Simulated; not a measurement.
Ce(SMe)3 (C3H9CeS3). Charge 0, multiplicity 2. Geometry PBE-D4/def2-SVP, basis def2-TZVP.

```xyz
16

Ce    0.4950   -0.5004   -0.9373
S    -1.8968   -1.2384   -1.8121
C    -2.4248    0.1117   -0.6881
H    -1.5937    0.5728   -0.0749
H    -3.1458   -0.2623    0.0654
H    -2.8892    0.9402   -1.2566
S     1.6309    1.4781   -2.2387
C     2.8531    1.5094   -0.8699
H     2.6822    0.7129   -0.0918
H     2.8136    2.4754   -0.3300
H     3.8778    1.3564   -1.2631
S     0.7338   -0.2423    1.6828
C    -0.5696   -1.5202    1.9130
H    -0.9681   -1.9249    0.9473
H    -1.4316   -1.0936    2.4631
H    -0.1667   -2.3749    2.4910
```

```
run  HOMO (eV)  LUMO (eV)
  A      -7.67      -1.20
  B      -6.42      -1.86
  C      -3.78      -3.26
  D      -4.05      -2.89
```

In the def2 sets Ce takes a core potential; there is no spin–orbit coupling. With an open 4f shell the SCF may have ended on a state above the lowest.

HOMO and LUMO are taken over both spins.

Task: The runs used CAM-B3LYP, PBE, PBE0, r2SCAN. Estimate which is which.

Result: A CAM-B3LYP (range-separated); B PBE0 (25 % exact exchange); C PBE (0 % exact exchange); D r2SCAN (0 % exact exchange). Exact exchange lowers occupied and raises empty levels; among semilocal functionals meta-GGAs tend to open the gap a little, and such runs are hard to tell apart. The gap grows from 0.53 eV (PBE) to 6.47 eV (CAM-B3LYP).

Cost: 4 timed runs behind this (inputs of 16 atoms) needed 90 s to 4.7 min of wall time each, on 4 threads of Arm Neoverse V2. Among them: PBE-D4/def2-TZVP single point, 90 s. Launch command: `dft run in.yaml --threads 4 --pin off --events-out ev --progress --plain --max-ram 6963MiB`. The hosts were shared with other jobs. The program was a development build.
